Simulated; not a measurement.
Program: an electronic-structure code.

input.yaml

```yaml
crystal:
  periodic: [false, false, false]
  atoms:
    - { symbol: W, position_ang: [-0.486795, 0.021286, -0.020616] }
    - { symbol: O, position_ang: [-0.491452, -0.188209, 1.794024] }
    - { symbol: H, position_ang: [-0.498305, -0.460623, 2.695468] }
    - { symbol: H, position_ang: [1.456957, -0.270592, 0.029364] }
    - { symbol: H, position_ang: [0.286597, 1.501181, -0.052624] }
    - { symbol: Cl, position_ang: [-2.773025, 0.515599, -0.313451] }
    - { symbol: H, position_ang: [1.171548, -1.012562, 0.050487] }
    - { symbol: F, position_ang: [-0.245025, -0.387479, -1.815552] }
basis:
  gaussian: { orbitals: def2-SVP }
hamiltonian:
  xc: hf
md:
  timestep: 0.5
  n_steps: 25
  ensemble: nvt_langevin
  temperature: 700.0
  initial_velocities: maxwell_boltzmann
  seed: 530590
  friction: 0.001
  masses: [{ species: W, mass: 0.0 }]
```

Command:

```bash
$ dft run input.yaml --threads 1 --pin off --max-ram 2048MiB --backend cpu --events-out ev --progress --plain --runs-dir out
```

Task: What happens when this is run?

Result: The input was rejected before any iteration.

```
Error: invalid value for `md.masses[].mass`: must be finite and > 0; got 0 u
```

The run behind this (8 atoms in its input) lasted 0.02 s of wall time on one thread of Arm Neoverse V2. The host was shared, so the time is rough. The program was a development build.
